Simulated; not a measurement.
Values are calculated unless marked as measured or tabulated.
The einsteinium ion Es4+, configuration [Rn] 5f8 7p1 (not the ground configuration).

Code: a radial shooting solver on a logarithmic mesh with Libxc functionals. Model: scalar-relativistic Kohn-Sham, exchange-only B88, spin-polarised, spherical densities, point nucleus; open shells are filled with parallel spins first (spin-orbit coupling, left out, can overturn this in heavy ions).

Energy parts (hartree):
total: -33823.1416
kinetic: 41332.1519
electron-nucleus: -86867.8208
Hartree: 12247.0264
exchange: -534.4991

Orbitals (lengths in bohr, moments of r in powers of bohr; <r^-3> diverges for s and p1/2; r(90%) holds 90 % of the orbital's charge):
orbital  occ.  eigenvalue (hartree)       <r^4>  r(90%)      <r^2>  <r^-3>
1s up       1             -5124.457   1.300e-07  0.0227  0.0002103       -
1s down     1             -5124.456   1.300e-07  0.0227  0.0002103       -
2s up       1             -987.7857  0.00001715  0.0801   0.003112       -
2s down     1             -987.7844  0.00001715  0.0801   0.003112       -
2p up       3             -796.0125  0.00001707  0.0799   0.002917   65440
2p down     3             -796.0111  0.00001707  0.0799   0.002917   65440
3s up       1             -256.6736   0.0006040   0.194    0.01999       -
3s down     1             -256.6385   0.0006039   0.194    0.01999       -
3p up       3             -204.4072   0.0007703   0.207    0.02219   16340
3p down     3             -204.3697   0.0007702   0.207    0.02219   16350
3d up       5             -164.5287   0.0006016   0.195    0.01861    1685
3d down     5             -164.4990   0.0006014   0.195    0.01860    1686
4s up       1             -69.63768     0.01176   0.405    0.09081       -
4s down     1             -69.61463     0.01176   0.405    0.09082       -
4p up       3             -52.64019     0.01710   0.446     0.1086    4469
4p down     3             -52.62086     0.01709   0.446     0.1086    4468
4d up       5             -37.45621     0.02105   0.472     0.1175   426.1
4d down     5             -37.43440     0.02101   0.471     0.1174   426.0
4f up       7             -22.00941     0.02165   0.476     0.1117   98.04
4f down     7             -21.97495     0.02156   0.476     0.1116   98.03
5s up       1             -17.58754      0.1928   0.812     0.3720       -
5s down     1             -17.47482      0.1910   0.810     0.3702       -
5p up       3             -12.15975      0.3258   0.928     0.4795    1147
5p down     3             -12.01597      0.3227   0.925     0.4770    1157
5d up       5              -6.97111      0.6122    1.09     0.6416   92.46
5d down     5              -6.80520      0.6102    1.09     0.6394   93.35
6s up       1              -4.07023       3.928    1.73      1.671       -
6s down     1              -3.92734       4.086    1.75      1.701       -
6p up       3              -2.67747       8.820    2.12      2.476   211.8
6p down     3              -2.57274       9.234    2.15      2.536   202.0
5f up       7              -2.18147       2.669    1.57      1.219   12.46
5f down     1              -2.01719       2.908    1.60      1.259   12.30
6d up       0              -1.44246       33.14    2.97      4.689   11.21
6d down     0              -1.37158       33.16    2.97      4.710   10.82
7s up       0              -1.35936       87.37    3.76      7.978       -
7s down     0              -1.28277       86.51    3.75      7.912       -
7p up       1              -1.02481       189.7    4.55      11.80   43.31

The highest occupied level is 7p up at -27.886 eV. The configuration is held as typed, so some empty levels lie below it. The density falls to 0.001 e/bohr^3 at r = 4.23 bohr. Spin moment in Bohr magnetons: 7.

Timing: the calculation behind this took 0.39 s (wall time) on one thread (processor not recorded).
